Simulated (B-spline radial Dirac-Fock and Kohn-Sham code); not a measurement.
Magnetic form factor of the 5d shell of Mt³⁸⁺

System: meitnerium as Mt³⁸⁺, [Xe] 4f14 5d3 (predicted ground configuration).

Calculated with an atomic code on a B-spline grid, using configuration-average Dirac-Fock orbitals. ⟨j_K⟩ is the integral of the 5d radial density with the spherical Bessel function j_K(4πsr), s = sin θ/λ.

```tsv
s (Å⁻¹)	⟨j0⟩	⟨j2⟩	⟨j4⟩
0	1.0000	0.0000	0.0000
0.05	0.9939	0.0025	0.0000
0.1	0.9756	0.0097	0.0000
0.15	0.9459	0.0214	0.0002
0.2	0.9055	0.0371	0.0005
0.25	0.8557	0.0562	0.0012
0.3	0.7978	0.0777	0.0023
0.35	0.7336	0.1008	0.0041
0.4	0.6647	0.1246	0.0068
0.45	0.5930	0.1482	0.0103
0.5	0.5202	0.1706	0.0149
0.6	0.3780	0.2089	0.0273
0.7	0.2497	0.2343	0.0436
0.8	0.1436	0.2441	0.0627
0.9	0.0638	0.2382	0.0830
1	0.0109	0.2185	0.1022
1.1	-0.0177	0.1886	0.1184
1.2	-0.0264	0.1527	0.1300
1.4	-0.0068	0.0793	0.1354
1.6	0.0289	0.0236	0.1185
```

Radial moments of the shell: ⟨r²⟩ = 0.3338, ⟨r⁴⟩ = 0.1538, ⟨r⁶⟩ = 0.08881 in powers of bohr.
